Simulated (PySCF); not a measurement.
CH3, charge +1, singlet, at a GFN2-xTB geometry (a state made from the parent by changing its charge); MP2/def2-SVP (PySCF).

Input for PySCF:
```python
from pyscf import gto, scf, mp

mol = gto.Mole()
mol.atom = '''
    C     0.00000000    0.00000000    0.00000000
    H    -0.02919909    1.10223453   -0.00753304
    H     0.96917603   -0.52580274    0.00772045
    H    -0.93997694   -0.57643180   -0.00018741
'''
mol.basis = 'def2-svp'
mol.charge = 1
mol.verbose = 4
mol.build()

mf = scf.RHF(mol)
mf.kernel()

pt = mp.MP2(mf)
pt.kernel()
print('E(MP2) = %.10f' % pt.e_tot)
```

Output, abridged:

```
PySCF version 2.14.0

[INPUT] verbose = 4
[INPUT] num. atoms = 4
[INPUT] num. electrons = 8
[INPUT] charge = 1
[INPUT] spin (= nelec alpha-beta = 2S) = 0
[INPUT] symmetry False subgroup None
[INPUT] Mole.unit = angstrom
[INPUT] Symbol           X                Y                Z      unit          X                Y                Z       unit  Magmom
[INPUT]  1 C      0.000000000000   0.000000000000   0.000000000000 AA    0.000000000000   0.000000000000   0.000000000000 Bohr   0.0
[INPUT]  2 H     -0.029199090000   1.102234530000  -0.007533040000 AA   -0.055178283187   2.082921386739  -0.014235382485 Bohr   0.0
[INPUT]  3 H      0.969176030000  -0.525802740000   0.007720450000 AA    1.831477263193  -0.993623174146   0.014589536058 Bohr   0.0
[INPUT]  4 H     -0.939976940000  -0.576431800000  -0.000187410000 AA   -1.776298980007  -1.089298231490  -0.000354153573 Bohr   0.0

nuclear repulsion = 9.46971430626837
number of shells = 15
number of NR pGTOs = 45
number of NR cGTOs = 29
basis = def2-svp
ecp = {}

******** <class 'pyscf.scf.hf.RHF'> ********
method = RHF
initial guess = minao
damping factor = 0
level_shift factor = 0
DIIS = <class 'pyscf.scf.diis.CDIIS'>
diis_start_cycle = 1
diis_space = 8
diis_damp = 0
SCF conv_tol = 1e-09
SCF conv_tol_grad = None
SCF max_cycles = 50
direct_scf = True
direct_scf_tol = 1e-13
Set gradient conv threshold to 3.16228e-05
Initial guess from minao.
init E= -39.2298009648434
  HOMO = -0.473790368618732  LUMO = -0.118251825664748  gap/eV = 9.67470
cycle= 1 E= -39.1230502559869  delta_E= 0.107  |g|= 0.456  |ddm|= 1.51
  HOMO = -1.02975799071107  LUMO = -0.395710248666683  gap/eV = 17.25332
cycle= 2 E= -39.1981829074874  delta_E= -0.0751  |g|= 0.117  |ddm|= 0.526
  HOMO = -0.948150974373319  LUMO = -0.285452410405176  gap/eV = 18.03295
cycle= 3 E= -39.2014962018836  delta_E= -0.00331  |g|= 0.0174  |ddm|= 0.156
  HOMO = -0.946183706621874  LUMO = -0.281819176348756  gap/eV = 18.07828
cycle= 4 E= -39.2016370571574  delta_E= -0.000141  |g|= 0.00168  |ddm|= 0.0416
  HOMO = -0.94645310162776  LUMO = -0.282179212744444  gap/eV = 18.07581
cycle= 5 E= -39.2016384177823  delta_E= -1.36e-06  |g|= 0.000212  |ddm|= 0.00353
  HOMO = -0.946476659610371  LUMO = -0.28214653626938  gap/eV = 18.07734
cycle= 6 E= -39.2016384387107  delta_E= -2.09e-08  |g|= 1.85e-05  |ddm|= 0.000364
  HOMO = -0.946474342446743  LUMO = -0.282147306876599  gap/eV = 18.07726
cycle= 7 E= -39.2016384388631  delta_E= -1.52e-10  |g|= 1.84e-06  |ddm|= 2.37e-05
  HOMO = -0.946474153944695  LUMO = -0.282146693438377  gap/eV = 18.07727
Extra cycle  E= -39.2016384388645  delta_E= -1.38e-12  |g|= 4.97e-07  |ddm|= 3.95e-06
converged SCF energy = -39.2016384388645

******** <class 'pyscf.mp.mp2.RMP2'> ********
nocc = 4, nmo = 29
E(RMP2) = -39.3118081910505  E_corr = -0.110169752185999
E(SCS-RMP2) = -39.3211410066922  E_corr = -0.119502567827759
E_corr(same-spin) = -0.0146551555332
E_corr(oppo-spin) = -0.0955145966527991
E(MP2) = -39.3118081911
```
